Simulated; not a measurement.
The numbers below are computed, except where a source is named.
Species: Cf2+. Configuration: [Rn] 5f10. Level of theory: scalar-relativistic Kohn-Sham, r2SCAN, spin-polarised, spherical densities, finite nucleus; open shells are filled with parallel spins first (spin-orbit coupling, left out, can overturn this in heavy ions); meta-GGA in the generalised Kohn-Sham scheme; Fermi nuclear charge, rms radius 5.84 fm (estimated from 0.836 A^(1/3) + 0.57 fm); hard spherical wall at 5 bohr (a radial shooting solver on a logarithmic mesh with Libxc functionals).

Unscreened Slater integrals over Kohn-Sham orbitals (hartree). They are taken over the spin-up orbitals. Empty in this configuration: 7s.

\begin{tabular}{lr}
integral & value \\ \hline
F0(5f,5f) & 0.78899 \\
F2(5f,5f) & 0.38730 \\
F4(5f,5f) & 0.25146 \\
F6(5f,5f) & 0.18414 \\
F0(5f,6p) & 0.62424 \\
F2(5f,6p) & 0.27352 \\
G2(5f,6p) & 0.18033 \\
G4(5f,6p) & 0.13245 \\
F0(5f,6s) & 0.72477 \\
G3(5f,6s) & 0.22518 \\
F0(5f,7s) & 0.39066 \\
G3(5f,7s) & 0.029643 \\
F0(6p,6p) & 0.55253 \\
F2(6p,6p) & 0.30184 \\
F0(6p,6s) & 0.60671 \\
G1(6p,6s) & 0.37221 \\
F0(6p,7s) & 0.37259 \\
G1(6p,7s) & 0.049006 \\
F0(6s,6s) & 0.68941 \\
F0(6s,7s) & 0.38511 \\
G0(6s,7s) & 0.020515 \\
F0(7s,7s) & 0.31843 \\
\end{tabular}

Derived for the open shells (J is the average intra-shell exchange parameter used in DFT+U). 5f: F4/F2 = 0.649, F6/F2 = 0.475, J = (286 F2 + 195 F4 + 250 F6)/6435 = 0.03199 hartree.

The calculation behind this took 0.44 s of wall time on one thread (processor not recorded).
